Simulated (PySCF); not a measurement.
Computed with PBE-D3(BJ)/def2-TZVP (PySCF). All species are isolated molecules in the gas phase. One relaxed conformer stands for a flexible species; it need not be the lowest. 

Reference species (SMILES): `C=CC1SSS1` (C–C–C–S torsion 125°) (neutral, multiplicity 1).

| Property | Value |
|---|---|
| HOMO | -4.88 eV |
| LUMO | -3.09 eV |
| HOMO–LUMO gap | 1.79 eV |

After one change: the HOMO drops by 0.17 eV; the LUMO goes up by 0.98 eV; the HOMO–LUMO gap rises by 1.15 eV.

Q: Name the change that produced these shifts. The new species is one of these.
A) `S=CCSC=S`
B) `C1=CSSCS1`
C) `S=C(S)/C=C/S`
D) `C1CC12SSS2`

A: B, `C1=CSSCS1`
